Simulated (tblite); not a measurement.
C3H7Cl3SeSi.
Bonds: Si1–Se2, Se2–C3, C3–C4, C4–C5, C5–Cl6, C5–Cl7, C5–Cl8. Hydrogens: H9, H10, H11 on Si1; H12, H13 on C3; H14, H15 on C4.

Computed with GFN2-xTB (tblite), gas phase: L-BFGS steps from a force-field or distance-geometry start until the largest atomic force falls under 0.01 eV/Å.

Step 2: E = -777.5366 eV
```
atom  x, y, z in Å  |  force x, y, z in eV/Å
Si1    -3.1357    0.1247    0.0198   -0.093   0.133   0.016
Se2    -1.4546   -1.4134   -0.1782   -0.124   0.182   0.038
C3     -0.0528   -0.0474    0.1265    0.106  -0.184  -0.034
C4      1.3181   -0.7101    0.0699   -0.047   0.209  -0.025
C5      2.4614    0.2734    0.2896    0.000  -0.070  -0.038
Cl6     2.3575    1.0570    1.8867   -0.071  -0.037  -0.112
Cl7     2.4879    1.5435   -0.9639   -0.082  -0.094   0.106
Cl8     4.0204   -0.5899    0.2137   -0.030  -0.013  -0.006
H9     -3.0493    0.7423    1.3444    0.073  -0.037  -0.031
H10    -4.4091   -0.5463   -0.1450   -0.034  -0.170  -0.032
H11    -2.9547    1.1453   -1.0141    0.067  -0.044   0.024
H12    -0.2436    0.3971    1.1020    0.057   0.027   0.040
H13    -0.1691    0.7040   -0.6510    0.064   0.078  -0.052
H14     1.4507   -1.1911   -0.9052    0.036   0.061   0.067
H15     1.3686   -1.4810    0.8404    0.078  -0.039   0.039
```

Step 3: E = -777.5412 eV
```
atom  x, y, z in Å  |  force x, y, z in eV/Å
Si1    -3.1410    0.1280    0.0202   -0.010   0.085   0.009
Se2    -1.4577   -1.4101   -0.1774   -0.104   0.176   0.035
C3     -0.0493   -0.0481    0.1261   -0.028  -0.119  -0.030
C4      1.3177   -0.7075    0.0704   -0.007   0.080  -0.007
C5      2.4603    0.2709    0.2875    0.043  -0.001   0.016
Cl6     2.3558    1.0561    1.8838   -0.067  -0.026  -0.070
Cl7     2.4860    1.5408   -0.9607   -0.076  -0.048   0.044
Cl8     4.0193   -0.5899    0.2136   -0.009  -0.035  -0.010
H9     -3.0474    0.7411    1.3431    0.062  -0.009   0.015
H10    -4.4077   -0.5494   -0.1455   -0.088  -0.185  -0.036
H11    -2.9530    1.1438   -1.0131    0.059  -0.004  -0.010
H12    -0.2419    0.3966    1.1009    0.056   0.034   0.056
H13    -0.1675    0.7042   -0.6506    0.068   0.074  -0.054
H14     1.4515   -1.1885   -0.9018    0.035   0.021  -0.015
H15     1.3705   -1.4799    0.8392    0.066  -0.042   0.054
```

Step 4: E = -777.5455 eV
```
atom  x, y, z in Å  |  force x, y, z in eV/Å
Si1    -3.1467    0.1328    0.0207   -0.004   0.006  -0.002
Se2    -1.4630   -1.4032   -0.1760   -0.070   0.124   0.024
C3     -0.0472   -0.0499    0.1252   -0.122   0.021  -0.006
C4      1.3176   -0.7046    0.0712    0.025  -0.086   0.008
C5      2.4601    0.2686    0.2859    0.051   0.049   0.060
Cl6     2.3527    1.0547    1.8795   -0.056  -0.003   0.000
Cl7     2.4825    1.5373   -0.9567   -0.060   0.015  -0.034
Cl8     4.0182   -0.5908    0.2133    0.019  -0.056  -0.013
H9     -3.0442    0.7398    1.3422    0.045   0.024   0.065
H10    -4.4080   -0.5564   -0.1468   -0.073  -0.157  -0.031
H11    -2.9500    1.1424   -1.0125    0.046   0.044  -0.048
H12    -0.2389    0.3965    1.1005    0.052   0.026   0.035
H13    -0.1645    0.7056   -0.6510    0.068   0.038  -0.026
H14     1.4531   -1.1856   -0.8989    0.032  -0.016  -0.080
H15     1.3739   -1.4793    0.8388    0.047  -0.028   0.048
```

**Question.** Estimate the geometry and energy of step 5. (The exact step hangs on the optimiser's Hessian estimate; all steps are aligned on step 4, rigid shifts and turns removed.)

**Answer.** E = -777.5485 eV, largest force 0.148 eV/Å
```
atom  x, y, z in Å  |  force x, y, z in eV/Å
Si1    -3.1513    0.1364    0.0210   -0.038  -0.032  -0.007
Se2    -1.4682   -1.3959   -0.1745   -0.037   0.059   0.010
C3     -0.0476   -0.0507    0.1245   -0.100   0.095   0.013
C4      1.3179   -0.7041    0.0718    0.021  -0.146   0.006
C5      2.4608    0.2677    0.2858    0.021   0.047   0.064
Cl6     2.3494    1.0536    1.8765   -0.042   0.015   0.053
Cl7     2.4789    1.5350   -0.9544   -0.043   0.051  -0.078
Cl8     4.0177   -0.5924    0.2128    0.033  -0.058  -0.012
H9     -3.0410    0.7393    1.3428    0.026   0.039   0.076
H10    -4.4093   -0.5643   -0.1482   -0.028  -0.111  -0.021
H11    -2.9469    1.1422   -1.0130    0.029   0.063  -0.057
H12    -0.2358    0.3970    1.1008    0.042   0.023   0.016
H13    -0.1610    0.7073   -0.6516    0.061   0.011   0.000
H14     1.4549   -1.1836   -0.8980    0.026  -0.036  -0.098
H15     1.3772   -1.4794    0.8394    0.028  -0.020   0.036
```

The energy changes by -0.0030 eV. The first-order estimate −F·Δx gives -0.0041 eV and the mean of the old and new forces, exact on a quadratic surface, -0.0030 eV. The step makes an angle of 50° with the force vector and moves no atom by more than 0.009 Å.

The cost below is that of the whole relaxation. On Arm Neoverse V2, one thread, no GPU (shared host), this took 0.49 s of wall time.
